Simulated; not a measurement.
Starting geometry of a relaxation: [BH3]+ (intended: bonds B1–H2, B1–H3, B1–H4), every atom displaced at random, sigma 0.10 A.

```xyz
4

B     -0.0448    -0.1938     0.0063
H     -1.0282     0.0980    -0.1923
H      0.3034    -0.5010     0.8767
H      0.7696     0.5969    -0.6907
```
Charge +1, spin multiplicity 2.

**Question.** What does the optimisation end at, by frozen-core CCSD(T)/def2-TZVP, unrestricted as run?

**Answer.** After 10 energy evaluations the energy has fallen by 43.6 kcal/mol and the intended bonds are there. The end point (C2v): minimum.

Final geometry:
```xyz
4

B      0.0704    -0.1197     0.1837
H     -0.9386     0.2532    -0.4995
H      0.4292    -0.7300     1.1195
H      0.4390     0.5966    -0.8037
```

At the end point <S²> of the reference = 0.76. Bonds are judged by distance (1.2 times the sum of covalent radii, 1.32 for bridging hydrogen, 1.5 where pieces are held stiffly; atoms across a flat four-ring of two O, N, S or halogen bridges, and doubly bridged s-block atoms, are not joined).
